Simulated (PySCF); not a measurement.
Structure problem from calculated spectra and properties.

Formula: C4H8O2S.

- 1H NMR: chemical shifts (computed TMS as zero) by class: 4.13 (1 H), 3.77 (1 H), 3.68 (1 H), 2.06 (1 H), 1.48 (3 H), 1.43 (1 H) ppm [GIAO PBE0/pcSseg-1]
- Triplet: lowest triplet excitation (Tamm–Dancoff): 7.13 eV [TDA PBE0/def2-SVPD]
- 13C NMR: chemical shifts (computed TMS as zero) by class: 80.6 (1 C), 68.7 (1 C), 18.4 (1 C), 15.5 (1 C) ppm [GIAO PBE0/pcSseg-1]
- UV, first state: lowest singlet excitation: 7.41 eV (167 nm, f = 0.012) [TDDFT PBE0/def2-SVPD]
- Dipole: 5.12 D [PBE0/def2-SVPD]
- Rotational structure: rotational constants A, B, C: 3.183, 2.250, 1.831 GHz [GFN2-xTB]
- NMR, other nuclei: isotropic shieldings of nuclei other than C and H, by class: 66 (1 O), 132 (1 O), 187 (1 S) ppm [GIAO PBE0/pcSseg-1]
- Polarisability: 71.2 au [PBE0/def2-SVPD]

Gas-phase values; electronic properties from PySCF, density fitting. Levels stand in brackets. Isolated species at its GFN2-xTB geometry (one conformer only). Each NMR value is the plain mean over a class of atoms that symmetry, rotation or inversion makes alike.

Problem. Propose a structure and show how it fits.

Solution. Numbering: `[CH3:1][C@@H:2]1[CH2:3][CH2:4][S:5]1(=[O:6])=[O:7]`. 4 carbons fall into 4 classes; from least to most shielded: ring sp3 carbon bound to sulfur [C2] (80.6 ppm), ring sp3 carbon bound to sulfur [C4] (68.7 ppm), four-membered-ring carbon [C3] (18.4 ppm), methyl carbon [C1] (15.5 ppm). Hydrogen classes from least to most shielded: 1 H on an sp3 carbon bound to sulfur, C2 (4.13 ppm), 1 H on an sp3 carbon bound to sulfur, C4 (3.77 ppm), 1 H on an sp3 carbon bound to sulfur, C4 (3.68 ppm), 1 H on a four-membered-ring carbon, C3 (2.06 ppm), 3 H on a methyl carbon, C1 (1.48 ppm), 1 H on a four-membered-ring carbon, C3 (1.43 ppm). The other shieldings belong to: 66 ppm, sulfonyl oxygen [O7]; 132 ppm, sulfonyl oxygen [O6]; 187 ppm, sulfonyl sulfur [S5]. The optimised geometry has point group C1 and is an asymmetric top. Structure: `C[C@@H]1CCS1(=O)=O`. Computed isomers that give other values at the same levels: `O=S1(=O)CCCC1` (13C chemical shifts (computed TMS as zero) by class: 59.0 (2 C), 27.1 (2 C) ppm); `CO/C=C/[S@](C)=O` (13C chemical shifts (computed TMS as zero) by class: 160.1 (1 C), 113.3 (1 C), 57.2 (1 C), 52.6 (1 C) ppm); `C=CCS(C)(=O)=O` (13C chemical shifts (computed TMS as zero) by class: 139.8 (1 C), 129.1 (1 C), 68.2 (1 C), 41.9 (1 C) ppm). The assignments are read from this structure; whether some other isomer fits the data as well wasn't checked. The mirror image fits equally.

Wall-clock times with 15 atoms in the input: PBE0/pcSseg-1 NMR shielding (4 runs), 14 to 74 s each; TDDFT PBE0/def2-SVPD, 1.8 min. They ran on one thread of AMD EPYC 9R14 or Intel Xeon at 2.7 GHz (where recorded). The times give a sense of scale, and aren't a controlled comparison. Some hosts were shared with other jobs.
